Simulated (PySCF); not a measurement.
Intended: F (SMILES [F-]), charge -1, singlet, MP2/def2-SV(P) run with PySCF.

The PySCF input:
```python
from pyscf import gto, scf, mp

mol = gto.Mole()
mol.atom = '''
    F     0.000000    0.000000    0.000000
'''
mol.basis = 'def2-sv(p)'
mol.charge = -1
mol.spin = 0
mol.verbose = 4
mol.build()

mf = scf.RHF(mol)
mf.kernel()

pt = mp.MP2(mf, frozen=2)
pt.kernel()
print('E(MP2) = %.10f' % pt.e_tot)
```

It wrote (shortened):

```
PySCF version 2.14.0

[INPUT] verbose = 4
[INPUT] num. atoms = 1
[INPUT] num. electrons = 10
[INPUT] charge = -1
[INPUT] spin (= nelec alpha-beta = 2S) = 0
[INPUT] symmetry False subgroup None
[INPUT] Mole.unit = angstrom
[INPUT] Symbol           X                Y                Z      unit          X                Y                Z       unit  Magmom
[INPUT]  1 F      0.000000000000   0.000000000000   0.000000000000 AA    0.000000000000   0.000000000000   0.000000000000 Bohr   0.0

nuclear repulsion = 0
number of shells = 6
number of NR pGTOs = 24
number of NR cGTOs = 14
basis = def2-sv(p)
ecp = {}

******** <class 'pyscf.scf.hf.RHF'> ********
method = RHF
initial guess = minao
damping factor = 0
level_shift factor = 0
DIIS = <class 'pyscf.scf.diis.CDIIS'>
diis_start_cycle = 1
diis_space = 8
diis_damp = 0
SCF conv_tol = 1e-09
SCF conv_tol_grad = None
SCF max_cycles = 50
direct_scf = True
direct_scf_tol = 1e-13
Set gradient conv threshold to 3.16228e-05
Initial guess from minao.
init E= -98.9113963755293
  HOMO = -0.616732884991928  LUMO = 1.2703733662819  gap/eV = 51.35078
cycle= 1 E= -99.1982091892286  delta_E= -0.287  |g|= 0.732  |ddm|= 0.406
  HOMO = 0.0617350899308537  LUMO = 1.93646166555313  gap/eV = 51.01391
cycle= 2 E= -99.256192628708  delta_E= -0.058  |g|= 0.406  |ddm|= 0.634
  HOMO = -0.0885624993550707  LUMO = 1.82514714646257  gap/eV = 52.07469
cycle= 3 E= -99.2804876844699  delta_E= -0.0243  |g|= 0.00513  |ddm|= 0.216
  HOMO = -0.0903933127837943  LUMO = 1.82686581030087  gap/eV = 52.17128
cycle= 4 E= -99.2804937342703  delta_E= -6.05e-06  |g|= 0.000897  |ddm|= 0.00528
  HOMO = -0.0901630536072177  LUMO = 1.82702546779086  gap/eV = 52.16936
cycle= 5 E= -99.2804938884124  delta_E= -1.54e-07  |g|= 1.4e-05  |ddm|= 0.000998
  HOMO = -0.0901839934127438  LUMO = 1.82704061009728  gap/eV = 52.17034
cycle= 6 E= -99.2804938884302  delta_E= -1.78e-11  |g|= 6.77e-09  |ddm|= 7.28e-06
  HOMO = -0.0901839836707579  LUMO = 1.82704060226093  gap/eV = 52.17034
Extra cycle  E= -99.2804938884302  delta_E=    0  |g|= 2.51e-09  |ddm|= 3.72e-09
converged SCF energy = -99.2804938884302

******** <class 'pyscf.mp.mp2.RMP2'> ********
nocc = 3, nmo = 12
frozen orbitals 2
E(RMP2) = -99.4220377874916  E_corr = -0.141543899061366
E(SCS-RMP2) = -99.4144173656318  E_corr = -0.133923477201629
E_corr(same-spin) = -0.0414567711600119
E_corr(oppo-spin) = -0.100087127901354
E(MP2) = -99.4220377875
```

Task: Find the mistake and give the fix.

Result: frozen was given the number of core electrons, but it counts orbitals, so frozen=2 freezes the valence 2s as well as the 1s core. The run ends without an error, but with the wrong result: -99.42204 Eh against -99.47144 Eh for the correct input (31.00 kcal/mol). Signs: MP2 correlation energy -0.1415 Eh in place of -0.1909 Eh. Mend: give the number of core orbitals, or none as in the mended run.
```diff
-pt = mp.MP2(mf, frozen=2)
+pt = mp.MP2(mf)
 pt.kernel()
```
